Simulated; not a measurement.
```yaml
crystal:
  periodic: [false, false, false]
  atoms:
    - {symbol: S, position_ang: [-1.632813, 0.143885, -2.175293]}
    - {symbol: C, position_ang: [-0.764542, 0.814531, -0.989186]}
    - {symbol: C, position_ang: [0.544871, 0.361603, -0.509958]}
    - {symbol: Ge, position_ang: [0.269168, -0.785906, 1.091289]}
    - {symbol: H, position_ang: [-1.181900, 1.666345, -0.443984]}
    - {symbol: H, position_ang: [1.064197, -0.247549, -1.250321]}
    - {symbol: H, position_ang: [1.171676, 1.194914, -0.180828]}
    - {symbol: H, position_ang: [-0.485584, -2.047033, 0.656208]}
    - {symbol: H, position_ang: [-0.548914, -0.008720, 2.133735]}
    - {symbol: H, position_ang: [1.646941, -1.143373, 1.671340]}
basis:
  gaussian: {orbitals: "6-31G*"}
hamiltonian: {xc: {name: SPW92}}
charge: 1
output: {forces: true}
```

```sh
$ dft run in.yaml --threads 4 --pin off --events-out ev --progress --plain --max-ram 10444MiB
```

How does the program answer? (Best estimate.)

The calculation gave: The program refused the input.
```
Error: YAML parse error: error: line 17 column 1: unknown field `charge`, expected one of crystal, accuracy, basis, kpoints, hamiltonian, magnetization, projection, total_charge, correlation, batch, efield, external_charges, scf, relax, neb, saddle, md, ramp, phonons, dielectric, real_time, elastic, magnetic_configurations, gw, evaluate, workflow, output, checkpoint, execution
15 |   gaussian: {orbitals: "6-31G*"}
16 | hamiltonian: {xc: {name: SPW92}}
17 | charge: 1
18 | output: {forces: true}
```
